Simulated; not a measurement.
Molecule: BN (charge 0, singlet). SMILES: N#B
Coordinates optimised at B3LYP-D3(BJ)/def2-TZVP:
```
B
N 1 1.2626
```
Charge 0, spin multiplicity 1.

Property: vertical electron affinity (to the doublet state of charge -1; a negative value means that the extra electron is unbound and the number depends on the basis; each state is the SCF solution reached for its spin; the UHF <S^2> is 1.14 for the doublet (pure: 0.75); for the doublet T1 is 0.082; for the singlet the Hartree-Fock reference is unstable and T1 is 0.078), in eV. Conventions: valence correlation only, UHF/UKS for unpaired electrons, spin-orbit terms neglected. Non-relativistic. Anions need diffuse functions: plain sets have none, and the def2-D sets add few, on some elements no p functions. 

```
level                program  vertical electron affinity (eV)
-------------------  -------  -------------------------------
SVWN5/def2-TZVPD     unnamed                             3.65
B3LYP/def2-TZVPD     unnamed                                …
wB97X/def2-TZVPD     unnamed                             3.97
CCSD/aug-cc-pVDZ     unnamed                             3.33
CCSD/def2-QZVPPD     unnamed                                …
CCSD(T)/aug-cc-pVDZ  unnamed                             2.90
CCSD(T)/aug-cc-pVTZ  unnamed                                …
CCSD(T)/def2-TZVPPD  unnamed                             2.95
CCSD(T)/def2-QZVPPD  unnamed                             3.01
```

Task: Some entries are withheld; supply them.

Result: 
- B3LYP/def2-TZVPD, vertical electron affinity (eV): 3.84
- CCSD/def2-QZVPPD, vertical electron affinity (eV): 3.44
- CCSD(T)/aug-cc-pVTZ, vertical electron affinity (eV): 2.99
